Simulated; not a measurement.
Reactions of `B[SiH](F)[SiH2][SiH3]`.

Isolated molecules relaxed with PBE0-D4/def2-TZVP; ΔE leaves out vibrations. CCSD(T)/CBS is the MP2 limit (def2-TZVPP, def2-QZVPP) plus CCSD(T) − MP2 in def2-TZVPP, frozen cores. This one scheme is used for every species, atoms too. For atomizations the MP2-based limit and the directly extrapolated one differ by several kJ/mol either way, and by 10 to 25 for some Ge, Se and Sn compounds, so smaller differences from it don't rank the levels. No spin–orbit coupling; open shells (•) take unrestricted orbitals. Spin–orbit coupling would lower the free atoms: a little for B, F, Si. def2 core potentials past Kr. For Br, I outer-core shells are correlated without core-valence functions, so the limit isn't a true one: a few kJ/mol of doubt a bond, and 10 to 20 or more in all where bonds break to atoms. Scalar relativity is left out up to krypton. One conformer a species, not always the lowest. Close contacts that the SMILES don't draw, and that count in the energies: I···B 2.62 Å in `B[SiH](F)I`.

Problem. Order these by ΔE at CCSD(T)/CBS, lowest first. (Best estimate.)
A. `B[SiH](F)[SiH2][SiH3]` + NH₃ → `B[SiH](F)[SiH2]N` + SiH₄
B. `B[SiH](F)[SiH2][SiH3]` + NH₃ → `B[SiH](N)F` + disilane
C. `B[SiH](F)[SiH2][SiH3]` + HBr → `[SiH3][SiH2]Br` + `B[SiH2]F`
D. `B[SiH](F)[SiH2][SiH3]` + H₂O → `O[SiH](F)[SiH2][SiH3]` + BH₃
E. `B[SiH](F)[SiH2][SiH3]` → B• + F• + 8 H• + 3 Si•
F. `B[SiH](F)[SiH2][SiH3]` + HI → `B[SiH](F)I` + disilane
G. `B[SiH](F)[SiH2][SiH3]` + CH₃NH₂ → `NC[SiH2][SiH3]` + `B[SiH2]F`

Solution. D (-118.4 kJ/mol), F (-98.2 kJ/mol), C (-85.6 kJ/mol), B (-61.9 kJ/mol), A (-25.9 kJ/mol), G (+22.2 kJ/mol), E (+4052.5 kJ/mol).

Largest T1 diagnostic: 0.014, for B•.

Wall-clock times of runs on species here (2 to 13 atoms): PBE0-D4/def2-TZVPP single point (16 runs), 0.2 to 3.9 s each; PBE0-D4/def2-TZVP relaxation (16 runs), 0.8 to 57 s each; CCSD(T)/def2-TZVPP single point (16 runs), 0.3 s to 3.5 min each; PBE0-D4/def2-TZVP vibrational analysis (15 runs), 0.8 s to 2.9 min each. They ran on 2 to 4 threads of various AMD EPYC, Arm Neoverse and Intel Xeon processors (where recorded). Some hosts were shared, and the program was a development build.
